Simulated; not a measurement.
Input:

Input:
```yaml
crystal:
  periodic: [false, false, false]
  atoms:
    - {symbol: Sn, position_ang: [-0.00000000, -0.00000000, -0.29954676]}
    - {symbol: F, position_ang: [0.00000000, 0.00000000, 1.66414866]}
basis:
  gaussian:
    orbitals: def2-TZVP
hamiltonian:
  xc: {name: HF}
magnetization: {spin_polarized: true, initial_magnetization: 1}
relax: {f_tol: 0.003, max_steps: 100}
```

Question: Predict the final energy.

Answer: -312.86356 Eh (HF/def2-TZVP). The basis has 81 functions.
